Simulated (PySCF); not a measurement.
Isomers of C2H5NSi. Isolated molecules, 0 K electronic values unless said otherwise. One relaxed conformer stands for each flexible species; it need not be the lowest. Strings in code marks are SMILES.

The HOMO from two functionals at the same geometries (B3LYP-D3(BJ)/def2-TZVP), both in PySCF: PBE-D3(BJ)/def2-TZVP and B3LYP-D3(BJ)/def2-TZVP. B3LYP has the VWN-RPA correlation part, as in Gaussian. 

```tsv
species	PBE-D3(BJ)/def2-TZVP (eV)	B3LYP-D3(BJ)/def2-TZVP (eV)
`[SiH2]=NC=C` (C–C–N–Si torsion 55°)	-5.12	-5.92
`NC#C[SiH3]`	-5.43	-6.40
`C1=[SiH]CN1`	-4.60	-5.29
`CN=C=[SiH2]`	-4.63	-5.34
```

Over these rows, drawn at random from the members with no instability flagged (it was tested for open shells, ions and some series alone), PBE minus B3LYP-D3(BJ): mean +0.79 eV, from +0.69 eV to +0.97 eV.
